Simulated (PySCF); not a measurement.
## Ra (radium, neutral) across methods

[Rn] 7p2, high-spin 3P determinant (an excited configuration). All numbers are calculated (PySCF 2.14, scalar relativity by spin-free X2C-1e, in ANO-RCC-VTZP (9s8p5d3f2g, 97 functions)).

```tsv
method	E (hartree)	mean ε 6p α (eV)	mean ε 6p β (eV)	mean ε 7p α (eV)	Σ⟨r²⟩ (bohr²)	⟨S²⟩
PBE	-24980.46	-19.107	-19.027	-2.359	145.7	2.000
LDA	-24965.83	-19.261	-19.177	-2.324	144.4	2.000
r2SCAN	-24980.18	-19.621	-19.606	-2.375	147.5	2.000
UHF	-24973.37604	-24.466	-24.327	-3.303	154.9	2.000
PBE0	-24980.04	-20.714	-20.622	-2.689	147.2	2.000
```

Spin-orbit coupling is strong in this species (close to jj coupling), so the high-spin LS determinant is a model state, not a physical level.
